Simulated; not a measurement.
Reactions of C₃H₄Cl₂F₂Si₂ (`C[SiH](Cl)C#C[Si](F)(F)Cl`).

Gas-phase electronic energies from the program, PBE0-D4/def2-TZVP geometries. CBS: MP2 limit from def2 TZ/QZ plus the TZ coupled-cluster correction, frozen cores. This one scheme is used for every species, atoms too. DFT in def2-TZVPP. Open shells (•) are unrestricted, without spin–orbit coupling. Spin–orbit coupling would lower the free atoms: a little for C, Cl, F, Si. Elements past krypton have def2 core potentials. For Br, I outer-core shells are correlated without core-valence functions, so the limit isn't a true one: a few kJ/mol of doubt a bond, and 10 to 20 or more in all where bonds break to atoms. Scalar relativity is left out up to krypton. One conformer a species, not always the lowest.

```
                                                                     reaction  CCSD(T)/CBS(def2) (kJ/mol)
         `C[SiH](Cl)C#C[Si](F)(F)Cl` + H₂O → `C[SiH](Cl)C#CO` + `F[SiH](F)Cl`                         129
     `C[SiH](Cl)C#C[Si](F)(F)Cl` + CH₃OH → `CO[SiH](C)Cl` + `C#C[Si](F)(F)Cl`                           ?
        `C[SiH](Cl)C#C[Si](F)(F)Cl` + H₂S → `F[Si](F)(S)Cl` + `C#C[SiH](C)Cl`                         -19
                  `C[SiH](Cl)C#C[Si](F)(F)Cl` → `C#C[Si](F)(F)Cl` + `C[Si]Cl`                         231
`C[SiH](Cl)C#C[Si](F)(F)Cl` + acetylene → `C#C[SiH](C)Cl` + `C#C[Si](F)(F)Cl`                           ?
         `C[SiH](Cl)C#C[Si](F)(F)Cl` + HI → `C[SiH](Cl)I` + `C#C[Si](F)(F)Cl`                         -53
       `C[SiH](Cl)C#C[Si](F)(F)Cl` + HBr → `C[SiH](Cl)Br` + `C#C[Si](F)(F)Cl`                         -62
           `C[SiH](Cl)C#C[Si](F)(F)Cl` + H₂ → `C#C[SiH](C)Cl` + `F[SiH](F)Cl`                          16
             `C[SiH](Cl)C#C[Si](F)(F)Cl` → 3 C• + 2 Cl• + 2 F• + 4 H• + 2 Si•                           ?
     `C[SiH](Cl)C#C[Si](F)(F)Cl` + CH₃SH → `CS[Si](F)(F)Cl` + `C#C[SiH](C)Cl`                         -24
```

(1) Fill in the missing values. (Estimate.)

Largest T1 diagnostic: 0.013, for `C#C`.

## Answers

(1) The calculation gave: `C[SiH](Cl)C#C[Si](F)(F)Cl` + CH₃OH → `CO[SiH](C)Cl` + `C#C[Si](F)(F)Cl`: -70.3 kJ/mol; `C[SiH](Cl)C#C[Si](F)(F)Cl` + acetylene → `C#C[SiH](C)Cl` + `C#C[Si](F)(F)Cl`: -1.6 kJ/mol; `C[SiH](Cl)C#C[Si](F)(F)Cl` → 3 C• + 2 Cl• + 2 F• + 4 H• + 2 Si•: +5458.7 kJ/mol.

Wall times of runs on species here (2 to 13 atoms): PBE0-D4/def2-TZVPP single point (19 runs), 0.05 to 10 s each on 2 to 4 threads, plus one NVIDIA H100 GPU for one of the runs; PBE0-D4/def2-TZVP relaxation (19 runs), 0.15 to 67 s each on 2 to 4 threads, plus one NVIDIA H100 GPU for one of the runs; CCSD(T)/def2-TZVPP single point (19 runs), 0.1 s to 4.4 min each on 2 to 4 threads, plus one NVIDIA H100 GPU for one of the runs; PBE0-D4/def2-TZVP vibrational analysis (18 runs), 0.15 s to 2.7 min each on 2 to 4 threads, plus one NVIDIA H100 GPU for one of the runs. They ran on various AMD EPYC, Arm Neoverse and Intel Xeon processors (where recorded). Some hosts and some GPUs were shared, so the times are rough. The program was a development build.
